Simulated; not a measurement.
A set of 12 reactions (atomization), with CCSD(T)/CBS values in kJ/mol:

| reaction | ΔE |
| --- | --- |
| `[CH3][AlH][SnH3]` → Al• + C• + 7 H• + Sn• | 2851.0 |
| `C[N][Si](F)(F)F`• → C• + 3 F• + 3 H• + N• + Si• | 3689.3 |
| `O[SiH]([SiH3])[SeH]` → 6 H• + O• + Se• + 2 Si• | 3112.4 |
| `O[CH]([AlH2])[SiH3]` → Al• + C• + 7 H• + O• + Si• | 3425.5 |
| `[GaH2][NH]B1CS1` → B• + C• + Ga• + 5 H• + N• + S• | 3488.6 |
| `[SH][Zn][SH]` → 2 H• + 2 S• + Zn (atom) | 1224.4 |
| `C[Si](N)(F)P` → C• + F• + 7 H• + N• + P• + Si• | 4283.4 |
| `O[SiH]O`• → 3 H• + 2 O• + Si• | 2131.7 |
| `N[SiH](Cl)CCl` → C• + 2 Cl• + 5 H• + N• + Si• | 3435.2 |
| `F[SiH](F)[SiH2]`• → 2 F• + 3 H• + 2 Si• | 2347.5 |
| `C=C1O[Si]1(C)N` → 3 C• + 7 H• + N• + O• + Si• | 5213.1 |
| `[OH][InH][B](Cl)Cl` → B• + 2 Cl• + 2 H• + In• + O• | 2107.6 |

Program: an electronic-structure code. Geometries: PBE0-D4/def2-TZVP. ΔE: electronic, gas phase. CCSD(T)/CBS is the MP2 limit (def2-TZVPP, def2-QZVPP) plus CCSD(T) − MP2 in def2-TZVPP, frozen cores. This one scheme is used for every species, atoms too. DFT in def2-TZVPP. B3LYP here is the variant with VWN-RPA as its local correlation; programs differ in this. Open shells (•) are unrestricted, without spin–orbit coupling. Spin–orbit coupling would lower the free atoms: a little for Al, B, C, Cl, F, O, S, Si; clearly for Ga, Se; strongly for In, Sn. Elements past krypton have def2 core potentials. For Ga, In, Se, Sn outer-core shells are correlated without core-valence functions, so the limit isn't a true one: a few kJ/mol of doubt a bond, and 10 to 20 or more in all where bonds break to atoms. Scalar relativity is left out up to krypton. One conformer a species, not always the lowest.

Problem. Give the mean, mean absolute and largest difference (level minus CCSD(T)/CBS, kJ/mol) for: PBE0-D4, B3LYP-D4, ωB97M-V, B2PLYP, PBE, r2SCAN, B3LYP, HF/def2-TZVPP, MP2/def2-TZVPP, CCSD/def2-TZVPP, CCSD(T)/def2-TZVPP, HF/def2-QZVPP, MP2/def2-QZVPP, CCSD/CBS(def2). (An estimate is asked.)

Solution. The program gave:
```csv
level,mean,mean absolute,largest
PBE0-D4,-20.1,29.9,-59.3
B3LYP-D4,-17.6,20.5,-44.6
ωB97M-V,3.3,15.4,26.8
B2PLYP,-49.6,49.6,-73.3
PBE,13.9,39.6,115.9
r2SCAN,0.1,13.8,32.2
B3LYP,-49.9,49.9,-75.6
HF/def2-TZVPP,-875.8,875.8,-1522.1
MP2/def2-TZVPP,-43.8,45.5,-106.8
CCSD/def2-TZVPP,-141.0,141.0,-241.3
CCSD(T)/def2-TZVPP,-93.6,93.6,-150.6
HF/def2-QZVPP,-868.5,868.5,-1511.8
MP2/def2-QZVPP,12.4,35.0,-69.1
CCSD/CBS(def2),-47.4,47.4,-90.7
```

The largest T1 diagnostic in the set is 0.018, for Al• (customary mark 0.045).

CCSD(T)/CBS is a level of theory with its own doubt, and the functionals carry their triple-zeta basis error, so these figures describe this set and don't rank the functionals.

Wall-clock times of runs on species here (5 to 13 atoms): PBE0-D4/def2-TZVPP single point (12 runs), 2 to 17 s each on 2 to 4 threads; B3LYP-D4/def2-TZVPP single point (12 runs), 2.9 to 16 s each on 2 to 4 threads; wB97M-V/def2-TZVPP single point (12 runs), 6 to 91 s each on 2 to 4 threads; MP2/def2-QZVPP single point (11 runs), 6.5 to 41 s each on 2 to 4 threads, plus one NVIDIA H100 GPU for 2 of the runs; CCSD(T)/def2-TZVPP single point (11 runs), 2.9 s to 20 min each on 2 to 4 threads, plus one NVIDIA H100 GPU for 3 of the runs; PBE0-D4/def2-TZVP vibrational analysis (9 runs), 75 s to 7.9 min each on 2 to 4 threads, plus one NVIDIA H100 GPU for one of the runs. They ran on various AMD EPYC, Arm Neoverse and Intel Xeon processors (where recorded). Some hosts and some GPUs were shared, so the times are rough. The program was a development build.
